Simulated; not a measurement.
Computed with an electronic-structure code on PBE0-D4/def2-TZVP structures; ΔE is electronic, products minus reactants. CCSD(T)/CBS is the MP2 limit (def2-TZVPP, def2-QZVPP) plus CCSD(T) − MP2 in def2-TZVPP, frozen cores. This one scheme is used for every species. DFT in def2-TZVPP. B3LYP here is the variant with VWN-RPA as its local correlation; programs differ in this. For Ge outer-core shells are correlated without core-valence functions, which leaves a few kJ/mol of doubt a bond. Scalar relativity is left out up to krypton. Each species was taken in one conformer, which may not be the lowest.

Reaction (cleavage of the Ge–Ge bond): `[OH][GeH]([F])[GeH3]` + CH₃OH → `C[O][GeH]([OH])[F]` + GeH₄

| level | ΔE (kcal/mol) |
| --- | --- |
| PBE-D4 | -2.4 |
| PBE0-D4 | -3.3 |
| ωB97M-V | -5.8 |
| B2PLYP | -6.2 |
| B3LYP | -4.4 |
| HF/def2-TZVPP | -9.5 |
| MP2/def2-TZVPP | -7.5 |
| HF/def2-QZVPP | -9.7 |

Question: What does CCSD(T)/CBS give? (Best estimate.)

Answer: The calculation gave: -5.7 kcal/mol. The listed levels differ from it by 3.3, 2.4, -0.1, -0.5, 1.3, -3.8, -1.8, -4.0 kcal/mol.

Largest T1 diagnostic among the species: 0.012.

In def2-TZVPP, CCSD(T) changes the Hartree–Fock value by +2.5 kcal/mol (the triples alone add −0.1 kcal/mol) and MP2 changes it by +2.1 kcal/mol. From PBE to PBE0 (25 % exact exchange), in def2-TZVPP and without D4, ΔE moves by −1.0 kcal/mol.

CCSD(T)/CBS has its own doubt, a few kJ/mol and more with outer-core shells, so smaller differences from it don't rank the levels.

Wall times of runs on species here (5 to 10 atoms): PBE-D4/def2-TZVPP single point (4 runs), 0.8 to 3.1 s each on 2 to 4 threads; CCSD(T)/def2-QZVPP single point (2 runs), 33 to 87 s each on 2 threads. The processor was AMD EPYC 7R13 (where recorded). Some hosts were shared, so the times are rough. The program was a development build.
